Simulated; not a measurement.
Total energies of trans-[Co(H2O)2(CN)4]- (C₄H₄CoN₄O₂⁻) from the program at PBE-D4/def2-TZVPD, gas phase (1 Eh = 27.2114 eV = 2625.5 kJ/mol). The reference geometry is relaxed at PBE-D4/def2-SVP.

Cartesian coordinates in Å:
```
Co 0.000 0.000 0.000
O -0.283 -1.707 -1.011
H -0.640 -2.222 -0.246
H 0.670 -1.971 -1.035
O 0.281 1.709 1.009
H -0.672 1.973 1.029
H 0.639 2.221 0.243
C 0.481 1.017 -1.541
N 0.817 1.816 -2.344
C -0.480 -1.019 1.541
N -0.813 -1.820 2.343
C 1.810 -0.582 0.169
N 2.863 -1.116 0.143
C -1.810 0.582 -0.166
N -2.862 1.119 -0.134
```

```
            state                    geometry  energy (Eh)
charge -1 singlet                   reference  -1906.58843
 charge 0 doublet                   reference  -1906.38207
 charge 0 doublet  relaxed at PBE-D4/def2-SVP  -1906.38866
charge -1 triplet  relaxed at PBE-D4/def2-SVP  -1906.56794
charge -1 quintet  relaxed at PBE-D4/def2-SVP  -1906.48344
```

**Question.** Work out the vertical ionisation energy to the doublet.

**Answer.** E(charge 0 doublet) − E(charge -1 singlet) = -1906.38207 − (-1906.58843) = 0.20636 Eh = 5.62 eV. For comparison, −ε of the highest occupied level is 3.00 eV at this level, 2.62 eV less.

**Question.** How much does the charge 0 doublet relax, and what is the adiabatic ionisation energy?

**Answer.** Relaxation: -1906.38207 − (-1906.38866) = 0.00659 Eh = 0.18 eV. Adiabatic ionisation energy: 0.19977 Eh = 5.44 eV, without zero-point energy. 

**Question.** Which of the charge -1 states is lowest, and how far above it are the others?

**Answer.** The singlet. triplet: -1906.56794 − (-1906.58843) = 0.02049 Eh = 53.8 kJ/mol; quintet: -1906.48344 − (-1906.58843) = 0.10499 Eh = 275.7 kJ/mol.

The restricted singlet is unstable towards broken spin symmetry in Hartree–Fock (as tested in another run); at PBE-D4/def2-TZVPD this wasn't settled.

Run times: 5 timed runs behind this (PBE-D4/def2-TZVPD single point; inputs of 15 atoms) took 23 to 91 s of wall time each (median 54 s), on 4 threads of AMD EPYC 7R43. Launch command: `dft run in.yaml --threads 4 --pin off --events-out ev --progress --plain --max-ram 9574MiB`. The hosts were shared, and the program was a development build.
